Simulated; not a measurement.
# 1,2-elimination

Start structure (CH6BNS, closed shell), relaxed at PBE0-D4/def2-TZVP:

```csv
atom,x (Å),y (Å),z (Å)
B1,-0.0845,0.1470,-0.1768
N2,0.9965,-0.4408,-0.8385
S3,-1.1504,1.3864,-0.9950
H4,-0.5372,1.4213,-2.1895
C5,-0.4418,-0.2248,1.3088
H6,1.2648,-0.2357,-1.7846
H7,1.5831,-1.1224,-0.3889
H8,0.2305,-0.9785,1.7266
H9,-1.4632,-0.6096,1.3832
H10,-0.3977,0.6572,1.9546
```

The step: CH₆BNS ([CH3][B]([NH2])[SH]) → CH₃BS ([CH3][B][S]) + NH₃ (still joined by a long B–N bond); bonds formed: N2–H4; bonds broken: S3–H4; bonds weakened to dative contacts: B1–N2. Program: an electronic-structure code. Basis: def2-TZVPP and def2-QZVPP. Cores are frozen in the correlated methods. Extrapolation: Hartree–Fock as exp(−7.88 √X), correlation as X^−2.97. Energies below are by CCSD(T) at an estimated basis limit (MP2 extrapolated from triple and quadruple zeta, plus CCSD(T) − MP2 in triple zeta).

**Question.** What are the electronic barrier and the energy of the step, from the start structure to the end structure? (To be estimated.)

**Answer.** By the calculation: Barrier 1.907 eV; step energy 1.091 eV (uphill); reverse barrier, their difference, 0.816 eV. Barrier and step energy count from the start structure, the reverse barrier from the end structure.

The saddle point: One imaginary mode of 1410i cm⁻¹.
```
 pair  start (Å)  saddle (Å)  end (Å)
N2–H4       2.76        1.35     1.02
B1–N2       1.40        1.55     1.64
S3–H4       1.34        1.63     2.62
```

Zero-point energy (harmonic, PBE0-D4): ZPE is 2.123 eV at the start and 2.025 eV at the saddle, so the barrier goes from 1.907 to 1.809 eV.

No T1 diagnostic of these runs exceeds 0.016.

Labels in which every atom is bracketed show which atoms are joined, not bond orders.

For scale, one of the runs: CCSD(T)/def2-TZVPP, 219 basis functions, launched by `dft run in.yaml --threads 4 --pin off --events-out ev --progress --plain --max-ram 9574MiB`. Time: 66 s of wall clock on 4 CPU threads of an Intel Xeon; the host was shared. Peak host memory: 3.4 GiB.
